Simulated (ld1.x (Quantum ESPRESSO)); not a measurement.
PBE TM dataset for scandium, fully relativistic all-electron reference.

Sc (Z = 21), norm-conserving Troullier–Martins (Kleinman–Bylander form), made with ld1.x (Quantum ESPRESSO) 7.5 (PBE, fully relativistic). Core [Ne] 3s2, reference 3p6 3d1.5 4s1.5 4p0. Waves: 4s (bound): rc 2.95 bohr; 3p (bound): rc 1.90 bohr; 3d (bound): rc 2.75 bohr. Local part: all-electron potential smoothed inside 2.25 bohr (lloc = -2). Core correction: a·sin(br)/r model core inside 1.70 bohr.

Open shells are filled in proportion to 2j + 1 (rel_dist='average').

All-electron outer shells of the reference configuration (PBE, scalar-relativistic, ld1.x):

| shell | level (eV) | outermost node (bohr) | outermost maximum (bohr) |
| --- | --- | --- | --- |
| 2p | -386.31 | – | 0.23 |
| 3s | -53.32 | 0.42 | 0.93 |
| 3p | -32.00 | 0.39 | 0.97 |
| 4s | -3.80 | 1.34 | 3.22 |
| 3d | -2.08 | – | 1.13 |
| 4p | -1.28 | 1.51 | 4.23 |

What the tests gave:

```
Cutoffs needed           : 35 Ry and 60 Ry (the cutoffs (Ry, on a coarse ladder) from which the occupation-weighted sum of valence levels, in a spherical-Bessel basis at the reference potential, stays within 10 and 1 mRy of its value at 400 Ry)
Ghost test               : no extra level below or beside the all-electron valence levels (s, p1/2, p3/2, d3/2, d5/2, f tested) (spherical-Bessel basis up to 400 Ry, 20 bohr box)
Largest excitation error : +406 meV (all-electron minus pseudo) for 3p6 3d0 4s2 4p0, out of 7 test configurations
```

Generation and tests took about 1.9 s on one core of a shared server CPU.
